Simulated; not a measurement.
Reactions of CH8GeSSi, SMILES `C[S][GeH2][SiH3]`.

Gas-phase electronic energies from the program, PBE0-D4/def2-TZVP geometries. CCSD(T)/CBS is the MP2 limit (def2-TZVPP, def2-QZVPP) plus CCSD(T) − MP2 in def2-TZVPP, frozen cores. This one scheme is used for every species. DFT in def2-TZVPP. Elements past krypton have def2 core potentials. For Ge, Sn outer-core shells are correlated without core-valence functions, which leaves a few kJ/mol of doubt a bond. Scalar relativity is left out up to krypton. One conformer a species, not always the lowest.

```csv
reaction,CCSD(T)/CBS(def2) (eV)
`C[S][GeH2][SiH3]` + H₂S → `[SiH3][GeH2][SH]` + CH₃SH,0.03
`C[S][GeH2][SiH3]` + `COBS` → `CCOBS` + `[SiH3][GeH2][SH]`,-0.25
`C[S][GeH2][SiH3]` + `NC(O)(F)F` → `COC(N)(F)F` + `[SiH3][GeH2][SH]`,?
`C[S][GeH2][SiH3]` + H₂ → `C[S][GeH3]` + SiH₄,0.00
`C[S][GeH2][SiH3]` + `C=CCO` → `C[S][GeH2][OH]` + `C=CC[SiH3]`,-0.95
`C[S][GeH2][SiH3]` → `C[S][GeH]` + SiH₄,1.05
`C[S][GeH2][SiH3]` + HCl → `C[S][GeH2][Cl]` + SiH₄,?
`C[S][GeH2][SiH3]` + H–F → `[F][GeH2][SiH3]` + CH₃SH,0.03
`C[S][GeH2][SiH3]` + `[OH][SnH]([F])[F]` → `[F][SnH]([F])[O][SiH3]` + `C[S][GeH3]`,-0.83
`C[S][GeH2][SiH3]` → `CS[SiH3]` + `[GeH2]`,?
```

(1) Fill in the missing values. (Best estimate.)

Largest T1 diagnostic: 0.015, for `C[S][GeH]`.

Results:

(1) The calculation gave: `C[S][GeH2][SiH3]` + `NC(O)(F)F` → `COC(N)(F)F` + `[SiH3][GeH2][SH]`: +0.35 eV; `C[S][GeH2][SiH3]` + HCl → `C[S][GeH2][Cl]` + SiH₄: -0.62 eV; `C[S][GeH2][SiH3]` → `CS[SiH3]` + `[GeH2]`: +1.85 eV.

Wall times of runs on species here (2 to 12 atoms): PBE0-D4/def2-TZVPP single point (23 runs), 0.05 to 5.5 s each; PBE0-D4/def2-TZVP relaxation (23 runs), 0.15 s to 5.6 min each; MP2/def2-QZVPP single point (16 runs), 6.5 to 40 s each; PBE0-D4/def2-TZVP vibrational analysis (19 runs), 0.15 s to 3.1 min each. They ran on 2 to 4 threads of various AMD EPYC, Arm Neoverse and Intel Xeon processors (where recorded). Some hosts were shared with other jobs. The program was a development build.
